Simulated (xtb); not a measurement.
C$_{2}$H$_{8}$N (SMILES C[NH2+]C), charge +1, singlet, geometry from GFN2-xTB.

xtb was given this input:
```
$ xtb mol.xyz --gfn 1 --chrg 1 --alpb toluene --json

# file mol.xyz
11

C      1.13626145     0.51800927    -0.17136574
N      0.11223500    -0.53475827    -0.00839106
C     -1.24753940     0.01218899     0.17968525
H      2.12079925     0.07512594    -0.30685866
H      0.90342083     1.13036038    -1.04048709
H      1.15583745     1.15586555     0.71028992
H      0.35547925    -1.11851683     0.80222890
H      0.11904322    -1.14240726    -0.83770577
H     -1.97014570    -0.79293439     0.29559530
H     -1.27499751     0.64006506     1.06826740
H     -1.52741413     0.61455989    -0.68250961
```

**Question.** What does this run give for the HOMO-LUMO gap, total energy, partial charges (Mulliken, not CM5) in atom order?

**Answer.** 
```
Item                                                                                                                          Value
-----------------------------  ----------------------------------------------------------------------------------------------------
HOMO-LUMO gap                                                                                                               9.86 eV
total energy                                                                                                          -11.352212 Ha
partial charges in atom order  C1 0.03, N2 -0.16, C3 0.03, H4 0.09, H5 0.09, H6 0.09, H7 0.29, H8 0.29, H9 0.09, H10 0.09, H11 0.09
```
